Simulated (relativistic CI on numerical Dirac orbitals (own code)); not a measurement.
**Fr LXXXIII: computed level list**

Method of calculation: Dirac-Coulomb-Breit CI, separate exchange-only KLI orbitals for each configuration, QED by a radiative potential, unscaled Slater integrals (own radial code, finite nucleus).

CI space (outside the closed core 1s2): 2s2.2p, 2s.2p2, 2p3, 2s2.3s, 2p2.3s, 2s2.3p, 2p2.3p, 2p2.3d, 2s2.3d, 2s.2p.3s, 2s.2p.3p, 2s.2p.3d, 2s2.4s, 2s2.4p, 2s2.4d, 2s2.4f. Levels of other configurations are missing.

The lowest level is 2s2.2p 2P°_1/2, with 100 % of that term; Hund's rules for 2s2.2p give 2P° with J = 1/2, in agreement.

```tsv
No.	Configuration	Term	J	E (Ry)	%	jj configuration (%)
1	2s2.2p	2P°	1/2	0.00	100	2p1/2 (100)
2	2s.2p2(3P)	4P	1/2	26.94	47	2s 2p1/2^2 (100)
3	2s2.2p	2P°	3/2	229.22	99	2p3/2 (99)
4	2s.2p2(3P)	4P	3/2	248.35	89	2s 2p1/2 2p3/2 (100)
5	2s.2p2(1D)	2D	5/2	251.54	65	2s 2p1/2 2p3/2 (100)
6	2s.2p2(3P)	2P	1/2	258.57	68	2s 2p1/2 2p3/2 (100)
7	2s.2p2(1D)	2D	3/2	258.63	60	2s 2p1/2 2p3/2 (100)
8	2p3	2P°	3/2	286.23	49	2p3/2 (99)
9	2s.2p2(3P)	4P	5/2	478.91	65	2s 2p3/2^2 (100)
10	2s.2p2(1S)	2S	1/2	489.09	68	2s 2p3/2^2 (100)
11	2s.2p2(3P)	2P	3/2	489.14	58	2s 2p3/2^2 (100)
12	2p3	4S°	3/2	510.72	56	2p1/2 2p3/2^2 (100)
13	2p3	2D°	5/2	512.33	100	2p1/2 2p3/2^2 (100)
14	2p3	2P°	1/2	517.87	100	2p1/2 2p3/2^2 (100)
15	2p3	2P°	3/2	743.99	51	2p3/2^3 (100)
16	2s2.3s	2S	1/2	1152.39	98	3s (98)
17	2s2.3p	2P°	1/2	1161.03	97	3p1/2 (97)
18	2s.2p.3s	4P°	1/2	1170.51	86	2s 2p1/2 3s (99)
19	2s.2p.3s	4P°	3/2	1172.91	57	2s 2p1/2 3s (100)
20	2s.2p.3s	2P°	1/2	1176.06	96	2s 2p1/2 3s (99)
21	2s.2p.3p	4D	1/2	1177.76	72	2s 2p1/2 3p1/2 (100)
22	2s.2p.3p	4D	3/2	1180.14	38	2s 2p1/2 3p1/2 (100)
23	2s.2p.3p	4P	1/2	1184.88	44	2s 2p1/2 3p1/2 (99)
24	2p2(3P).3s	4P	1/2	1202.31	45	2p1/2^2 3s (98)
25	2p2(1S).3p	2P°	1/2	1208.93	46	2p1/2^2 3p1/2 (98)
26	2s2.3p	2P°	3/2	1228.71	98	3p3/2 (98)
27	2s2.3d	2D	3/2	1233.72	98	3d3/2 (98)
28	2s.2p.3p	4P	3/2	1246.73	31	2s 2p1/2 3p3/2 (100)
29	2s.2p.3p	2D	5/2	1249.00	35	2s 2p1/2 3p3/2 (83)
30	2s.2p.3p	2D	3/2	1249.84	42	2s 2p1/2 3p3/2 (100)
31	2s.2p.3p	2P	1/2	1250.14	45	2s 2p1/2 3p3/2 (100)
32	2s.2p.3d	4F°	3/2	1250.75	68	2s 2p1/2 3d3/2 (100)
33	2s2.3d	2D	5/2	1251.26	82	3d5/2 (82)
34	2s.2p.3d	4F°	5/2	1253.40	37	2s 2p1/2 3d3/2 (100)
35	2s.2p.3d	2P°	3/2	1254.86	30	2s 2p1/2 3d3/2 (100)
36	2s.2p.3d	4D°	1/2	1255.18	52	2s 2p1/2 3d3/2 (100)
37	2s.2p.3d	4P°	5/2	1268.58	32	2s 2p1/2 3d5/2 (100)
38	2s.2p.3d	2F°	7/2	1271.10	42	2s 2p1/2 3d5/2 (100)
39	2s.2p.3d	2F°	5/2	1272.10	44	2s 2p1/2 3d5/2 (100)
40	2s.2p.3d	2P°	3/2	1272.11	38	2s 2p1/2 3d5/2 (94)
41	2p2(1S).3p	2P°	3/2	1278.20	33	2p1/2^2 3p3/2 (93)
42	2p2(1S).3d	2D	3/2	1281.71	43	2p1/2^2 3d3/2 (98)
43	2p2(1S).3d	2D	5/2	1299.69	36	2p1/2^2 3d5/2 (99)
44	2s.2p.3s	4P°	5/2	1400.51	100	2s 2p3/2 3s (100)
45	2s.2p.3s	2P°	3/2	1403.17	75	2s 2p3/2 3s (100)
```

Energies count from the lowest computed level; ° marks odd parity. Percentages are summed over parent terms; the parents shown are those of the largest component, closed shells are left out there. Filled j subshells are mostly left out of the jj labels.

The mean weight of the leading LS term, summed over parents, in these 45 levels is 63 %, and that of the leading jj configuration (from the same eigenvectors) 98 %, so jj coupling describes them better and the LS labels are nominal.

At this charge energies of transitions that change n are usually good to better than 1 %, and those within a shell (Δn = 0) to a few per cent.

LS names give the leading component of a level, which can be under half, so a name can repeat, a term be missing and a line seem to break the LS rules.

Run time: the calculation behind this took 0.52 s (wall time) on one thread (processor not recorded).
